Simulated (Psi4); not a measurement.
The aim was a calculation of CH$_{6}$AlO$_{4}$Si, charge +1, singlet, at a GFN2-xTB geometry (such geometries of metal compounds can be far from the true shape) with MP2/STO-3G in Psi4 1.11.

Psi4 was given this input:
```
memory 2 GB

molecule {
1 1
Al   -1.47581541    1.10659658    0.80925124
C    -2.91231060    2.18371006    1.59694156
H    -3.31907799    1.66505913    2.47216402
H    -3,70659780    2.32977006    0.85650440
H    -2.51289459    3.15738599    1.90172817
O    -0.29509848    0.22127088    0.16181483
Si    0.98467813   -0.73833181   -0.53994015
O     0.88768608   -2.14034783    0.22000809
O     2.31536408    0.08657114   -0.22152568
O     0.61665738   -0.81031815   -2.09298762
H     0.39274116   -2.88759398   -0.10920994
H     2.86417243   -0.06934967    0.54413083
H     0.95875446   -0.20405048   -2.74654778
}

set {
  basis sto-3g
}

energy('mp2')
print_variables()
```

Output, abridged:

```
Traceback (most recent call last):
  File "psi4", line 375, in <module>
  File "<string>", line 15, in <module>
  File "site-packages/psi4/driver/molutil.py", line 285, in geometry
  File "site-packages/qcelemental/molparse/from_string.py", line 263, in from_string
  File "site-packages/qcelemental/molparse/from_string.py", line 237, in from_string
  File "site-packages/qcelemental/molparse/from_string.py", line 218, in parse_as_psi4_ish

qcelemental.exceptions.MoleculeFormatError: Unprocessable Molecule remnants under [psi4, xyz, xyz+, psi4+]:
H    -3,70659780    2.32977006    0.85650440

Printing out the relevant lines from the Psithon --> Python processed input file:
    from psi4.driver.wrapper_database import database, db, DB_RGT, DB_RXN
    from psi4.driver.wrapper_autofrag import auto_fragments
    psi4_io = core.IOManager.shared_object()
    core.set_memory_bytes(2000000000)

--> geometry("""
    1 1
    Al   -1.47581541    1.10659658    0.80925124
    C    -2.91231060    2.18371006    1.59694156
    H    -3.31907799    1.66505913    2.47216402
    H    -3,70659780    2.32977006    0.85650440

!------------------------------------------------------------------!
!                                                                  !
!  Unprocessable Molecule remnants under [psi4, xyz, xyz+, psi4+]: !
! H    -3,70659780    2.32977006    0.85650440                     !
!                                                                  !
!------------------------------------------------------------------!
```

Diagnose this run.

A coordinate of atom 4 has a decimal comma. The program stops before any SCF cycle: `qcelemental.exceptions.MoleculeFormatError: Unprocessable Molecule remnants under [psi4, xyz, xyz+, psi4+]:`. Mend: use a decimal point.
```diff
-H    -3,70659780    2.32977006    0.85650440
+H    -3.70659780    2.32977006    0.85650440
```
The mended run converges to -861.15429 Eh.
